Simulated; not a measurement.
## Nudged elastic band run: BrCl2GeH3O

input.yaml

```yaml
crystal:
  periodic: [false, false, false]
  atoms:
    - { symbol: Ge, position_ang: [-0.266054, -0.316385, -0.103266] }
    - { symbol: Cl, position_ang: [-0.408976, -0.080313, 2.064029] }
    - { symbol: O, position_ang: [1.402274, -0.233232, -0.566087] }
    - { symbol: H, position_ang: [1.838122, 0.590698, -0.220301] }
    - { symbol: Cl, position_ang: [-1.408553, 1.291516, -0.908033] }
    - { symbol: H, position_ang: [-0.833655, -1.684838, -0.481661] }
    - { symbol: Br, position_ang: [2.080354, 2.293866, 1.302864] }
    - { symbol: H, position_ang: [1.06269, 1.424389, 1.918354] }
basis:
  gaussian: { orbitals: def2-SVP }
hamiltonian:
  xc: lda
neb:
  order_check: false
  images: 5
  f_tol: 0.05
  max_iterations: 60
  initial_path: linear
  final_atoms:
    - { symbol: Ge, position_ang: [-0.28226496, 0.45571887, -0.3514368] }
    - { symbol: Cl, position_ang: [1.87093377, -0.35970501, 2.38216505] }
    - { symbol: O, position_ang: [1.31385011, -0.17078063, -0.63342387] }
    - { symbol: H, position_ang: [1.74504911, -0.40155651, 0.23290008] }
    - { symbol: Cl, position_ang: [-0.92019676, 1.28733773, -2.19304347] }
    - { symbol: H, position_ang: [-1.33050069, -0.52804523, 0.19540215] }
    - { symbol: Br, position_ang: [-0.14029442, 2.21254628, 1.18575257] }
    - { symbol: H, position_ang: [1.20962584, 0.7901855, 2.1875833] }
```

Command:

```bash
$ dft run input.yaml --threads 4 --pin off --max-ram 5120MiB --backend cpu --events-out ev --progress --plain --runs-dir out
```

Output, in part (warnings, iteration lines, the closing report on the highest movable image, with atoms numbered from 0):

```
NEB end point (image 0): max|allowed force component| = 1.761e-2 eV/Å (the criterion of neb.relax_end_points is 1.000e-2)
NEB end point (image 6): max|allowed force component| = 2.174e-2 eV/Å (the criterion of neb.relax_end_points is 1.000e-2)
NEB iter   1: max|band force component| = 1.455e1 eV/Å  barrier→ = 4.3451 eV  barrier← = 4.3258 eV  Δτ_max = 0.2000 Å  (193 SCF iters)
NEB iter   2: max|band force component| = 1.824e0 eV/Å  barrier→ = 1.5304 eV  barrier← = 1.5111 eV  Δτ_max = 0.2000 Å  (155 SCF iters)
NEB iter   3: max|band force component| = 8.395e-1 eV/Å  barrier→ = 1.2125 eV  barrier← = 1.1931 eV  Δτ_max = 0.1318 Å  (153 SCF iters)
NEB iter   4: max|band force component| = 6.406e-1 eV/Å  barrier→ = 1.1040 eV  barrier← = 1.0846 eV  Δτ_max = 0.1524 Å  (136 SCF iters)
NEB iter   5: max|band force component| = 6.218e-1 eV/Å  barrier→ = 1.0597 eV  barrier← = 1.0404 eV  Δτ_max = 0.0736 Å  (140 SCF iters)
NEB iter   6: max|band force component| = 6.537e-1 eV/Å  barrier→ = 1.0046 eV  barrier← = 0.9853 eV  Δτ_max = 0.0367 Å  (134 SCF iters)
NEB iter   7: max|band force component| = 6.288e-1 eV/Å  barrier→ = 0.9642 eV  barrier← = 0.9448 eV  Δτ_max = 0.0361 Å  (131 SCF iters)
NEB iter   8: max|band force component| = 4.457e-1 eV/Å  barrier→ = 0.9197 eV  barrier← = 0.9003 eV  CI = image 3  Δτ_max = 0.0725 Å  (133 SCF iters)
NEB iter   9: max|band force component| = 3.471e-1 eV/Å  barrier→ = 1.0150 eV  barrier← = 0.9957 eV  CI = image 3  Δτ_max = 0.1471 Å  (133 SCF iters)
NEB iter  10: max|band force component| = 7.547e-1 eV/Å  barrier→ = 1.0872 eV  barrier← = 1.0679 eV  CI = image 3  Δτ_max = 0.0736 Å  (145 SCF iters)
NEB iter  11: max|band force component| = 3.261e-1 eV/Å  barrier→ = 1.0651 eV  barrier← = 1.0458 eV  CI = image 3  Δτ_max = 0.1428 Å  (137 SCF iters)
NEB iter  12: max|band force component| = 2.947e-1 eV/Å  barrier→ = 1.0304 eV  barrier← = 1.0111 eV  CI = image 3  Δτ_max = 0.1433 Å  (141 SCF iters)
NEB iter  13: max|band force component| = 2.981e-1 eV/Å  barrier→ = 0.9886 eV  barrier← = 0.9693 eV  CI = image 3  Δτ_max = 0.0729 Å  (136 SCF iters)
NEB iter  14: max|band force component| = 2.067e-1 eV/Å  barrier→ = 0.9691 eV  barrier← = 0.9497 eV  CI = image 3  Δτ_max = 0.0722 Å  (130 SCF iters)
NEB iter  15: max|band force component| = 1.784e-1 eV/Å  barrier→ = 0.9541 eV  barrier← = 0.9348 eV  CI = image 3  Δτ_max = 0.0723 Å  (131 SCF iters)
NEB iter  16: max|band force component| = 1.894e-1 eV/Å  barrier→ = 0.9403 eV  barrier← = 0.9210 eV  CI = image 3  Δτ_max = 0.1444 Å  (129 SCF iters)
NEB iter  17: max|band force component| = 1.797e-1 eV/Å  barrier→ = 0.9210 eV  barrier← = 0.9017 eV  CI = image 3  Δτ_max = 0.1095 Å  (136 SCF iters)
NEB iter  18: max|band force component| = 1.353e-1 eV/Å  barrier→ = 0.9205 eV  barrier← = 0.9012 eV  CI = image 3  Δτ_max = 0.1447 Å  (132 SCF iters)
NEB iter  19: max|band force component| = 2.331e-1 eV/Å  barrier→ = 0.9173 eV  barrier← = 0.8979 eV  CI = image 3  Δτ_max = 0.0712 Å  (130 SCF iters)
NEB iter  20: max|band force component| = 1.112e-1 eV/Å  barrier→ = 0.9142 eV  barrier← = 0.8949 eV  CI = image 3  Δτ_max = 0.0541 Å  (130 SCF iters)
NEB iter  21: max|band force component| = 2.280e-1 eV/Å  barrier→ = 0.9130 eV  barrier← = 0.8936 eV  CI = image 3  Δτ_max = 0.0277 Å  (129 SCF iters)
NEB iter  22: max|band force component| = 6.183e-2 eV/Å  barrier→ = 0.9122 eV  barrier← = 0.8928 eV  CI = image 3  Δτ_max = 0.0548 Å  (131 SCF iters)
NEB iter  23: max|band force component| = 2.011e-1 eV/Å  barrier→ = 0.9117 eV  barrier← = 0.8923 eV  CI = image 3  Δτ_max = 0.0275 Å  (130 SCF iters)
NEB iter  24: max|band force component| = 3.917e-2 eV/Å  barrier→ = 0.9114 eV  barrier← = 0.8920 eV  CI = image 3  Δτ_max = 0.0166 Å  (131 SCF iters)
NEB iter  25: max|band force component| = 4.453e-2 eV/Å  barrier→ = 0.9112 eV  barrier← = 0.8918 eV  CI = image 3  Δτ_max = 0.0000 Å  (170 SCF iters)
Total energy: -153404.03103258 eV, -5637.4941594603 hartree
Atom 0 at     0.106021     0.107868    -0.123751 Å, force     0.007541    -0.009672    -0.012271 eV/Å
Atom 1 at    -0.765032     0.086513     2.289633 Å, force     0.000329     0.010958     0.007740 eV/Å
Atom 2 at     1.668727    -0.557850    -0.553595 Å, force    -0.014402     0.016780     0.004145 eV/Å
Atom 3 at     2.373998     0.094379    -0.348931 Å, force     0.006975    -0.008808    -0.003407 eV/Å
Atom 4 at    -0.812329     1.571440    -1.390654 Å, force     0.002652    -0.001566     0.005766 eV/Å
Atom 5 at    -0.791266    -1.134468    -0.244070 Å, force     0.004753    -0.000921    -0.003354 eV/Å
Atom 6 at     1.427154     2.000367     1.149134 Å, force    -0.005107    -0.002480    -0.001197 eV/Å
Atom 7 at     0.258928     1.117453     2.228131 Å, force    -0.002742    -0.004291     0.002578 eV/Å
Dipole moment:     0.029946    -0.073211     0.143505 e Å
```

The forces met the threshold. The band force fell under the threshold earlier too, but the program's further tests of the path sent the band on. The order of the stationary point at the top wasn't checked. The orbitals stay closed-shell, which can raise the energy where a bond breaks towards radicals; this wasn't checked here.

Final band (atoms are numbered from 1 in the order of the input):

| image | path coordinate (Å) | energy (kcal/mol) | Ge1–Cl2 (Å) | Br7–H8 (Å) | Ge1–Br7 (Å) |
| --- | --- | --- | --- | --- | --- |
| 0 | 0.00 | 0.0 | 2.18 | 1.47 | 3.78 |
| 1 | 0.60 | 1.7 | 2.20 | 1.48 | 3.49 |
| 2 | 1.21 | 11.7 | 2.29 | 1.55 | 3.04 |
| 3 | 1.81 | 21.0 | 2.57 | 1.82 | 2.64 |
| 4 | 3.47 | 5.2 | 3.53 | 2.24 | 2.32 |
| 5 | 5.11 | 4.7 | 3.37 | 2.24 | 2.33 |
| 6 | 6.76 | 0.4 | 3.57 | 2.20 | 2.34 |

Time of the run: 95 s on 4 threads of Arm Neoverse V2 (shared host), peak memory 0.21 GiB.
